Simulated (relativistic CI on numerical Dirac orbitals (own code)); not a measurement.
**Charge states of plutonium**

These numbers are calculated, not measured: Dirac-Coulomb-Breit CI, KLI orbitals optimised for each configuration, QED by a radiative potential, valence Slater integrals scaled by 0.9 (own radial code, finite nucleus).

Each species is treated in one configuration, given outside its closed core. Radial values are for the open shell of highest l, unscaled and averaged over j; ζ includes the Breit term. Labels give the leading LS character, summed over repeated terms.

| Ion | Configuration | Its lowest level | LS weight (%) | ζ (cm⁻¹) | ⟨r⟩ (bohr) | ⟨r²⟩ (bohr²) | Next level | E (cm⁻¹) |
| --- | --- | --- | --- | --- | --- | --- | --- | --- |
| Pu⁷³⁺ | 3d³ | J = 3/2 (mixed) | 43 | 735900 | 0.1248 | 0.01802 | ⁴F5/2 | 1.7429e+06 |
| Pu⁷⁴⁺ | 3d² | ³F2 | 70 | 746300 | 0.1241 | 0.01781 | ³P0 | 254990 |
| Pu⁷⁵⁺ | 3d | ²D3/2 | 100 | 756900 | 0.1234 | 0.01761 | ²D5/2 | 1.8965e+06 |
| Pu⁷⁶⁺ | 3s²3p⁶ | ¹S0 | 100 |  |  |  |  |  |
| Pu⁷⁷⁺ | 3s²3p⁵ | ²P°3/2 | 100 | 6.133e+06 | 0.1354 | 0.0214 | ²P°1/2 | 9.2026e+06 |
| Pu⁷⁸⁺ | 3s²3p⁴ | ³P2 | 67 | 6.187e+06 | 0.1349 | 0.02123 | ¹S0 | 210850 |
| Pu⁷⁹⁺ | 3s²3p³ | J = 3/2 (mixed) | 49 | 6.241e+06 | 0.1344 | 0.02107 | ⁴S°3/2 | 9.204e+06 |
| Pu⁸⁰⁺ | 3s²3p² | ³P0 | 68 | 6.295e+06 | 0.1338 | 0.0209 | ³P1 | 9.302e+06 |
| Pu⁸¹⁺ | 3s²3p | ²P°1/2 | 100 | 6.349e+06 | 0.1333 | 0.02074 | ²P°3/2 | 9.5265e+06 |
| Pu⁸²⁺ | 3s² | ¹S0 | 100 |  |  |  |  |  |
| Pu⁸³⁺ | 3s | ²S1/2 | 100 |  | 0.1318 | 0.02 |  |  |
| Pu⁸⁴⁺ | 2s²2p⁶ | ¹S0 | 100 |  |  |  |  |  |
| Pu⁸⁵⁺ | 2s²2p⁵ | ²P°3/2 | 100 | 2.343e+07 | 0.04992 | 0.003085 | ²P°1/2 | 3.5143e+07 |
| Pu⁸⁶⁺ | 2s²2p⁴ | ³P2 | 67 | 2.369e+07 | 0.04966 | 0.003052 | ¹S0 | 671590 |
| Pu⁸⁷⁺ | 2s²2p³ | J = 3/2 (mixed) | 50 | 2.396e+07 | 0.04941 | 0.003019 | ⁴S°3/2 | 3.546e+07 |
| Pu⁸⁸⁺ | 2s²2p² | ? | ? | ? | ? | ? | ? | ? |
| Pu⁸⁹⁺ | 2s²2p | ²P°1/2 | 100 | 2.45e+07 | 0.04892 | 0.002957 | ²P°3/2 | 3.6742e+07 |
| Pu⁹⁰⁺ | 2s² | ¹S0 | 100 |  |  |  |  |  |
| Pu⁹¹⁺ | 2s | ²S1/2 | 100 |  | 0.05256 | 0.003333 |  |  |
| Pu⁹²⁺ | 1s² | ¹S0 | 100 |  |  |  |  |  |

(1) Fill in the row of Pu⁸⁸⁺.

Results:

(1) Its lowest level ³P0; LS weight (%) 67; ζ (cm⁻¹) 2.422e+07; ⟨r⟩ (bohr) 0.04916; ⟨r²⟩ (bohr²) 0.002988; Next level ³P1; E (cm⁻¹) 3.5842e+07.

Time and hardware: 20 timed runs behind this took 0.05 to 0.08 s of wall time each (median 0.06 s), on one thread (processor not recorded).
